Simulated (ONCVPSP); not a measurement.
**LDA (Perdew-Zunger) ONCV dataset for niobium, scalar-relativistic all-electron reference.**

Nb, optimised norm-conserving Vanderbilt (ONCV), made with ONCVPSP 4.0.1 (LDA (Perdew-Zunger), scalar-relativistic). Core [Ar] 3d10 4s2, reference 4p6 4d4 5s1. Waves: 5s: rc 2.55 bohr, ncon 5, nbas 9, qcut 2.2 1/bohr, 2 projectors, debl 3.3 Ha; 4p: rc 1.40 bohr, ncon 4, nbas 8, qcut 6.9 1/bohr, 2 projectors, debl 2.8 Ha; 4d: rc 2.80 bohr, ncon 4, nbas 8, qcut 5.7 1/bohr, 2 projectors, debl 1.6 Ha. Local part: polynomial inside 1.35 bohr (lpopt 5, dvloc0 0 Ha). Core correction: Teter function, fcfact 3.75, rcfact 1.25.

All-electron outer shells of the reference configuration (LDA (Perdew-Zunger), scalar-relativistic, ld1.x):

```tsv
shell	level (eV)	outermost node (bohr)	outermost maximum (bohr)
4s	-58.46	0.53	1.02
4p	-34.61	0.54	1.12
5s	-4.20	1.40	3.04
4d	-3.21	0.55	1.51
```

**Question.** Estimate the cutoffs (Ha) at which the residual kinetic energy of the hardest occupied pseudo-wave falls to 1 and 0.1 mHa per electron.

**Answer.** 22 Ha and 79 Ha.

**Question.** Does the potential have ghost states?

**Answer.** Ghosts flagged at negative energy: s at -30.4 eV; GHOST(+) flagged for s at 118.6 eV. A true bound ghost makes a file unfit for plane-wave use.

**Question.** Which valence shell sets the plane-wave cutoff?

**Answer.** 4p: 22 Ha for 1 mHa per electron, against 11 Ha for 4d.

Its largest configuration-test error is +16 meV (4p6 4d3 5s0). 1 of 4 tests not solved or not reliable.

Run time: the ONCVPSP run behind this took 4.6 s (wall time) on one thread (processor not recorded).
